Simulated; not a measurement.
Reactions of BH$_{8}$NSSi$_{2}$ (`NB(S)[SiH2][SiH3]`).

Gas-phase electronic energies from the program, PBE0-D4/def2-TZVP geometries. CCSD(T)/CBS is the MP2 limit (def2-TZVPP, def2-QZVPP) plus CCSD(T) − MP2 in def2-TZVPP, frozen cores. This one scheme is used for every species. Open shells (•) are unrestricted, without spin–orbit coupling. Each species was taken in one conformer, which may not be the lowest.

Problem. Order these by ΔE at CCSD(T)/CBS, lowest first. (An estimate is asked.)
A. `NB(S)[SiH2][SiH3]` + `OB(S)S` → `NB(S)S` + `OB(S)[SiH2][SiH3]`
B. `NB(S)[SiH2][SiH3]` + `BNC=C` → `BN(C=C)[SiH2][SiH3]` + `NBS`
C. `NB(S)[SiH2][SiH3]` + `CCO[SiH2]N` → `CCB(N)S` + `N[SiH2]O[SiH2][SiH3]`
D. `NB(S)[SiH2][SiH3]` → `N[B]S`• + `[SiH2][SiH3]`•
E. `NB(S)[SiH2][SiH3]` + CH₄ → `CB(N)[SiH2][SiH3]` + H₂S
F. `NB(S)[SiH2][SiH3]` + silanol → `NB(S)O[SiH3]` + disilane
G. `NB(S)[SiH2][SiH3]` + H–F → `FB(S)[SiH2][SiH3]` + NH₃
H. `NB(S)[SiH2][SiH3]` + NH₃ → `NB(N)S` + disilane

Solution. C (-45.1 kcal/mol), F (-28.0 kcal/mol), H (-19.6 kcal/mol), B (-9.5 kcal/mol), G (-2.1 kcal/mol), A (+2.2 kcal/mol), E (+16.4 kcal/mol), D (+89.1 kcal/mol).

Largest T1 diagnostic: 0.015, for `[SiH2][SiH3]`•.

Wall-clock times of runs on species here: PBE0-D4/def2-TZVP vibrational analysis (15 runs), 1.2 s to 3.4 min each. They ran on 2 to 4 threads of various AMD EPYC and Arm Neoverse processors (where recorded), plus one NVIDIA H100 GPU for 2 of the runs. Some shared hosts and GPUs; development build.
